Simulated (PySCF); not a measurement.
Al2(mu-Me)2(H)4 (C2H10Al2), SMILES [CH3][AlH2].[CH3][AlH2] (of the two monomers; the molecule is their bridged dimer), neutral, multiplicity 1. Atoms are numbered in the order given.

```xyz
14

Al     0.0000    -1.2783    -0.1123
Al     0.0000     1.2783    -0.1123
C     -1.6742     0.0000     0.1995
H     -2.2024    -0.8538    -0.2660
H     -2.2024     0.8538    -0.2660
H     -1.9290     0.0000     1.2701
H      0.0000    -1.7771    -1.6171
H      0.0000    -2.2443     1.1413
C      1.6742     0.0000     0.1995
H      2.2024     0.8538    -0.2660
H      2.2024    -0.8538    -0.2660
H      1.9290     0.0000     1.2701
H      0.0000     1.7771    -1.6171
H      0.0000     2.2443     1.1413
```

Geometry: ωB97X-D3(BJ)/def2-SVP. The isomer is the one that the SMILES or the coordinates give; other isomers of the formula were not compared.

Method: M06-2X/def2-TZVP (PySCF).

Atomic charges (e):

| atom | IAO | Mulliken | meta-Löwdin | Löwdin |
|---|---|---|---|---|
| Al1 | 0.70 | 0.28 | 0.49 | -0.01 |
| Al2 | 0.70 | 0.28 | 0.49 | -0.01 |
| C3 | -0.83 | -0.64 | -0.66 | -0.34 |
| H4 | 0.19 | 0.20 | 0.16 | 0.18 |
| H5 | 0.19 | 0.20 | 0.16 | 0.18 |
| H6 | 0.17 | 0.19 | 0.14 | 0.16 |
| H7 | -0.21 | -0.11 | -0.15 | -0.09 |
| H8 | -0.21 | -0.11 | -0.15 | -0.09 |
| C9 | -0.83 | -0.64 | -0.66 | -0.34 |
| H10 | 0.19 | 0.20 | 0.16 | 0.18 |
| H11 | 0.19 | 0.20 | 0.16 | 0.18 |
| H12 | 0.17 | 0.19 | 0.14 | 0.16 |
| H13 | -0.21 | -0.11 | -0.15 | -0.09 |
| H14 | -0.21 | -0.11 | -0.15 | -0.09 |
